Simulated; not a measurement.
Compare A (`N[SiH]1C=CN1`) with its isomer B (`C[SiH]1N=C1N`).

Program: an electronic-structure code. Geometries: PBE0-D4/def2-TZVP. ΔE: electronic, gas phase. CCSD(T)/CBS adds triple-zeta CCSD(T) − MP2 to the extrapolated MP2 energy (def2 sets, frozen cores). Functionals use def2-TZVPP. B3LYP here is the variant with VWN-RPA as its local correlation; programs differ in this. Each species was taken in one conformer, which may not be the lowest.

(1) Which isomer does CCSD(T)/CBS put lower? Give the gap. (An estimate is asked.)

(2) Give E(B) − E(A) in kcal/mol with B3LYP-D4, ωB97M-V, r2SCAN-D4, CCSD(T)/def2-TZVPP, HF/def2-TZVPP, CCSD/def2-TZVPP, PBE0-D4. (Best estimate.)

Largest T1 diagnostic: 0.014.

Answers

(1) The program gave: A, by 25.6 kcal/mol.

(2) The calculation gave: B3LYP-D4 22.1, ωB97M-V 23.8, r2SCAN-D4 21.4, CCSD(T)/def2-TZVPP 24.4, HF/def2-TZVPP 26.0, CCSD/def2-TZVPP 25.2, PBE0-D4 22.3. None reverses the order clearly.

In def2-TZVPP, CCSD(T) changes the Hartree–Fock value by −1.6 kcal/mol (the triples alone add −0.8 kcal/mol) and MP2 changes it by −1.2 kcal/mol. From PBE to PBE0 (25 % exact exchange), in def2-TZVPP and without D4, E(B) − E(A) moves by +2.9 kcal/mol.

Wall-clock times of runs on species here (11 atoms): PBE0-D4/def2-TZVPP single point (2 runs), 2.5 to 2.7 s each; PBE0-D4/def2-TZVP vibrational analysis, 2.2 min. They ran on 4 threads of Arm Neoverse V1 or Arm Neoverse V2 (where recorded). Some hosts were shared, and the program was a development build.
